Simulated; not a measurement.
Species: Si I. Configuration: [Ne] 3s2 3p2.

All-electron calculation, non-relativistic Kohn-Sham, PBE, spin-unpolarised, spherical densities, point nucleus. Program: a radial shooting solver on a logarithmic mesh with Libxc functionals.

Energy parts (eV):
total: -7869.608
kinetic: 7857.848
electron-nucleus: -18756.312
Hartree: 3589.266
exchange-correlation: -560.410

Orbitals (lengths in bohr, moments of r in powers of bohr; <r^-3> diverges for s and p1/2; r(max) is where P^2 peaks):
| orbital | occ. | eigenvalue (eV) | r(max) | <r> | <r^-3> |
|---|---|---|---|---|---|
| 1s | 2 | -1781.189 | 0.07298 | 0.1116 | - |
| 2s | 2 | -138.8435 | 0.4561 | 0.5699 | - |
| 2p | 6 | -95.5908 | 0.3884 | 0.5381 | 47.85 |
| 3s | 2 | -10.7684 | 1.793 | 2.168 | - |
| 3p | 2 | -4.0903 | 2.155 | 2.794 | 2.364 |

The highest occupied level is 3p at -4.090 eV. Virial ratio -V/T = 2.00150. The density falls to 0.001 e/bohr^3 at r = 4.44 bohr. Summed over all electrons, <r^2> = 32.78 bohr^2, which gives a Langevin (diamagnetic) susceptibility term of -26 x 10^-6 cm^3/mol.

Run time: the calculation behind this needed 0.06 s on one thread of Arm Neoverse V2. The host was shared with other jobs.
